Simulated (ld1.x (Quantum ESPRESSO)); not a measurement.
## PBE PAW dataset for Po (Z = 84), scalar-relativistic all-electron reference.

The input file (ld1.x (Quantum ESPRESSO) 7.5):

```
&input
   title='Po', zed=84., rel=1, dft='PBE', iswitch=3,
   config='[Xe] 4f14 5d10 6s2 6p3.5',
   nld=3, rlderiv=2.40, eminld=-5.0, emaxld=5.0, deld=0.02
 /
 &inputp
   pseudotype=3, lpaw=.true., tm=.true., lloc=-1, rcloc=1.40,
   nlcc=.false.,
   which_augfun='BG', rmatch_augfun=1.45,
   file_pseudopw='Po.UPF', file_wfcaegen='ae.wfc', file_wfcncgen='nc.wfc', file_beta='beta', file_chi='chi', file_wfcusgen='us.wfc'
 /
6
6S  1  0   2.00   0.00  1.30  1.45  0.0
6S  1  0   0.00   3.50  1.30  1.45  0.0
6P  2  1   3.50   0.00  1.60  2.20  0.0
6P  2  1   0.00   1.05  1.60  2.20  0.0
5D  3  2  10.00   0.00  1.50  1.85  0.0
5D  3  2   0.00  -1.50  1.50  1.85  0.0
 &test
   configts(1)='5d10 6s2 6p3.5'
 /
```

Command:

```bash
ld1.x < Po.in > Po.out
```

Output (shortened: banner, matrices, multipoles, cross overlaps and the repeated all-electron block are left out):

```
[... start of the log left out ...]
     [... 1 repeated lines left out ...]
     WARNING: using Bloechl style augmentation functions is not a good idea, as analytical overlap are not implemented in pwscf: use BESSEL or GAUSS instead.
     [... 1 repeated lines left out ...]
     WARNING: using Bloechl style augmentation functions is not a good idea, as analytical overlap are not implemented in pwscf: use BESSEL or GAUSS instead.
     Gaussians generated with zeta:    14.716483

     Estimated PAW energy = -943.826197 Ryd

     ------------------- End of pseudopotential generation -------------------

     Computing logarithmic derivative in   2.39996

       Warning: n=1, l=0 expected 0 nodes, found 1
       Setting wfc to zero for this iteration
       (This warning will only be printed once per wavefunction)

       Zero norm: self consistency problem; state:  2 (l=  0, j=0.0)

       Warning: n=3, l=2 expected 0 nodes, found 1
       Setting wfc to zero for this iteration
       (This warning will only be printed once per wavefunction)

       Zero norm: self consistency problem; state:  2 (l=  0, j=0.0)

       Warning: n=2, l=1 expected 0 nodes, found 1
       Setting wfc to zero for this iteration
       (This warning will only be printed once per wavefunction)

 %%%%%%%%%%%%%%%%%%%%%%%%%%%%%%%%%%%%%%%%%%%%%%%%%%%%%%%%%%%%%%%%%%%%%%%%%%%%%%
     Error in routine new_paw_hamiltonian (1):
     negative rho
 %%%%%%%%%%%%%%%%%%%%%%%%%%%%%%%%%%%%%%%%%%%%%%%%%%%%%%%%%%%%%%%%%%%%%%%%%%%%%%

     stopping ...
```

The run stopped because the pseudo-density turned negative during the self-consistent test, most likely because a state had been found with a wrong node count and its wave set to zero before.

The run took about 0.58 s on one core of a shared server CPU.
